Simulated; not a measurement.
Correlation energies from several functionals, in hartree. Species: Sb10+ [Kr] 4d5; Be [He] 2s2; No [Rn] 5f14 7s2; Tc2+ [Kr] 4d5; Hg+ [Xe] 4f14 5d10 6s1. Method: non-relativistic Kohn-Sham, exchange-only B88, spin-polarised, spherical densities, point nucleus; computed with a radial shooting solver on a logarithmic mesh with Libxc functionals. Every spin shell is full or empty, so the densities are truly spherical. Functionals are evaluated on that one density, not self-consistently.

| functional | Sb10+ | Be | No | Tc2+ | Hg+ |
|---|---|---|---|---|---|
| PW92 | -4.2167 | -0.22383 | -10.971 | -3.8577 | -8.2764 |
| PZ | -4.2090 | -0.22356 | -10.984 | -3.8497 | -8.2825 |
| Wigner | -2.1465 | -0.18329 | -5.5264 | -2.0893 | -4.2693 |
| Chachiyo | -4.1604 | -0.21866 | -10.860 | -3.8009 | -8.1857 |
| PBE | -2.2589 | -0.084758 | -6.6117 | -2.1049 | -4.8748 |
| LYP | -2.1484 | -0.094907 | -5.6492 | -2.0249 | -4.3112 |
| P86 | -2.5820 | -0.092767 | -7.4025 | -2.3837 | -5.4730 |
| PW91 | -2.4649 | -0.093521 | -7.0693 | -2.2820 | -5.2287 |
| TPSS | -2.2626 | -0.086339 | -6.6091 | -2.1050 | -4.8713 |
| r2SCAN | -2.2533 | -0.083267 | -6.6933 | -2.1125 | -4.9214 |

Time and hardware: 5 timed runs behind this took 0.09 to 0.37 s of wall time each (median 0.21 s), on one thread (processor not recorded).
